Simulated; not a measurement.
Program: an electronic-structure code. Geometries: PBE0-D4/def2-TZVP. ΔE: electronic, gas phase. CBS: MP2 limit from def2 TZ/QZ plus the TZ coupled-cluster correction, frozen cores. This one scheme is used for every species. DFT in def2-TZVPP. One conformer a species, not always the lowest.

Consider the redistribution: `[NH2][AlH2]` + `N=COBN` → `N=[CH][AlH][NH2]` + `NBO`.

| level | ΔE (eV) |
| --- | --- |
| ωB97X-V | 0.04 |
| MP2/CBS(def2) | -0.08 |

Question: What does CCSD(T)/CBS give? (Estimate.)

Answer: The calculation gave: -0.08 eV. The listed levels differ from it by 0.12, 0.00 eV.

Largest T1 diagnostic among the species: 0.014.

Leaving LDA and LC-ωPBE aside and taking each functional with its dispersion term where it has one, the values, not all of them listed here, spread over 0.16 eV, from B2PLYP to B97M-V. LDA lies +0.22 eV from PBE without D4. At CCSD(T), def2-SVP lies +0.18 eV from the extrapolated value and def2-TZVPP +0.03 eV.

CCSD(T)/CBS has its own doubt, a few kJ/mol and more with outer-core shells, so smaller differences from it don't rank the levels.

Wall-clock times of runs on species here (6 to 10 atoms): PBE0-D4/def2-TZVPP single point (4 runs), 1.5 to 3.4 s each; PBE0-D4/def2-TZVP vibrational analysis (4 runs), 46 s to 3 min each. They ran on 2 threads of Arm Neoverse V1 or Arm Neoverse V2 (where recorded). Some hosts were shared, so the times are rough. The program was a development build.
